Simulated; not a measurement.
U II, 91 electrons, occupied as [Rn] 5f3 7s2.

Method: scalar-relativistic Kohn-Sham, PBE, spin-polarised, spherical densities, finite nucleus; open shells are filled with parallel spins first (spin-orbit coupling, left out, can overturn this in heavy ions); Fermi nuclear charge, rms radius 5.8571 fm; computed with a radial shooting solver on a logarithmic mesh with Libxc functionals.

Energy parts (eV):
| part | energy |
|---|---|
| total | -760864.12 |
| kinetic | 893533.33 |
| electron-nucleus | -1924190.91 |
| Hartree | 282622.34 |
| exchange-correlation | -12828.88 |

Orbitals (lengths in bohr, moments of r in powers of bohr):
orbital  occ.  eigenvalue (eV)       <r^4>
1s down     1        -115926.9   1.961e-07
1s up       1        -115926.9   1.961e-07
2s up       1        -21684.40  0.00002685
2s down     1        -21684.40  0.00002685
2p up       3        -18030.86  0.00002441
2p down     3        -18030.85  0.00002441
3s up       1        -5480.949   0.0009469
3s down     1        -5480.691   0.0009469
3p up       3        -4465.997    0.001128
3p down     3        -4465.728    0.001128
3d up       5        -3581.902   0.0008712
3d down     5        -3581.695   0.0008711
4s up       1        -1402.094     0.01915
4s down     1        -1401.924     0.01915
4p up       3        -1070.301     0.02658
4p down     3        -1070.161     0.02657
4d up       5        -735.2539     0.03346
4d down     5        -735.1017     0.03344
4f up       7        -380.1617     0.03876
4f down     7        -379.9150     0.03868
5s up       1        -317.4033      0.3481
5s down     1        -316.5362      0.3460
5p up       3        -215.0407      0.5749
5p down     3        -213.8594      0.5706
5d up       5        -106.9914       1.193
5d down     5        -105.4581       1.185
6s up       1         -55.9227       8.250
6s down     1         -54.2084       8.445
6p up       3         -31.1278       19.62
6p down     3         -29.7845       20.62
5f up       3         -11.3590       14.68
7s up       1         -10.0354       328.9
5f down     0          -9.7392       17.80
7s down     1          -9.7386       352.3

The highest occupied level is 7s down at -9.739 eV. The configuration is held as typed, so some empty levels lie below it. The electron density at the nucleus is 6.766e+06 e/bohr^3 (large components only). Spin moment in Bohr magnetons: 3. The density falls to 0.001 e/bohr^3 at r = 4.98 bohr. Summed over all electrons, <r^2> = 83.85 bohr^2, which gives a Langevin (diamagnetic) susceptibility term of -66.4 x 10^-6 cm^3/mol.

The calculation behind this took 0.44 s of wall time on one thread (processor not recorded).
